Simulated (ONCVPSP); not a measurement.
## PBE ONCV dataset for Pa (Z = 91), fully relativistic all-electron reference.

Pa (Z = 91), optimised norm-conserving Vanderbilt (ONCV), made with ONCVPSP 4.0.1 (PBE, fully relativistic). Core [Xe] 4f14 5d10, reference 5f2 6s2 6p6 6d1 (charge +2). Waves: 6s: rc 1.50 bohr, ncon 4, nbas 9, qcut 3.9 1/bohr, 2 projectors, debl 0.3 Ha; 6p: rc 3.05 bohr, ncon 3, nbas 7, qcut 4.4 1/bohr, 2 projectors, debl 3.5 Ha; 6d: rc 3.20 bohr, ncon 4, nbas 9, qcut 5.9 1/bohr, 1 projector; 5f: rc 2.15 bohr, ncon 4, nbas 8, qcut 9.3 1/bohr, 2 projectors, debl 0.8 Ha. Local part: polynomial inside 1.15 bohr (lpopt 5, dvloc0 1 Ha). Core correction: Teter function, fcfact 5, rcfact 1.75.

Open shells are filled in proportion to 2j + 1.

In the s channel the program set the typed energies aside and used -2.141, 0.250 Ha. In the p channel the program set the typed energies aside and used -1.216, 0.050 Ha (j = l + 1/2; the other j can differ).

* Cutoffs needed: 89 Ha and 107 Ha (the cutoffs (Ha) at which the residual kinetic energy of the hardest occupied pseudo-wave falls to 1 and 0.1 mHa per electron)
* Ghost test: ghosts flagged at negative energy: s at -186.2 eV, p3/2 at -71.1 eV, d5/2 at -26.1 eV, d3/2 at -19.3 eV, p1/2 at -32.0 eV; no localised positive-energy state flagged; a true bound ghost makes a file unfit for plane-wave use
* Configuration tests: 1 of 4 tests not solved or not reliable
* rms error of d²Exc/dni dnj: 9.28 mHa without and 1.47 mHa with the model core

Run time: the ONCVPSP run behind this took 11 s of wall time on one thread (processor not recorded).
